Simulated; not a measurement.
Kinetic energies: the exact non-interacting value of the Kohn-Sham orbitals and orbital-free approximations, as 100 (|E| - |E exact|)/|E exact|, negative where the magnitude is too small. Species: B4+ 1s1; Rg [Rn] 5f14 6d10 7s1; Hs+ [Rn] 5f14 6d5 7s2; As3+ [Ar] 3d10 4s2; Ag [Kr] 4d10 5s1. Method: non-relativistic Kohn-Sham, LDA (Slater exchange, Perdew-Wang correlation), spin-polarised, spherical densities, point nucleus; computed with a radial shooting solver on a logarithmic mesh with Libxc functionals. Every spin shell is full or empty, so the densities are truly spherical. Functionals are evaluated on that one density, not self-consistently.

functional           B4+       Rg      Hs+     As3+       Ag
exact (hartree)  12.2920  40060.0  37538.0  2228.47  5191.82
Thomas-Fermi       -8.37    -4.14    -4.18    -6.11    -5.39
TF + vW/9          +2.75    -0.62    -0.63    -0.80    -0.68
TF + vW/5         +11.63    +2.19    +2.22    +3.45    +3.08
LC94               +2.24    +0.04    +0.04    -0.04    +0.07
Perdew 92          +2.77    -0.62    -0.62    -0.79    -0.67
Thakkar            +2.44    -0.86    -0.85    -0.52    -0.55
Pearson            -2.33    -0.74    -0.75    -1.18    -0.94
LKT               +62.59   +14.07   +14.21   +22.52   +19.61
DePristo-Kress     +2.92    -0.20    -0.20    -0.14    -0.09

Time and hardware: 5 timed runs behind this took 0.05 to 0.31 s of wall time each (median 0.19 s), on one thread (processor not recorded).
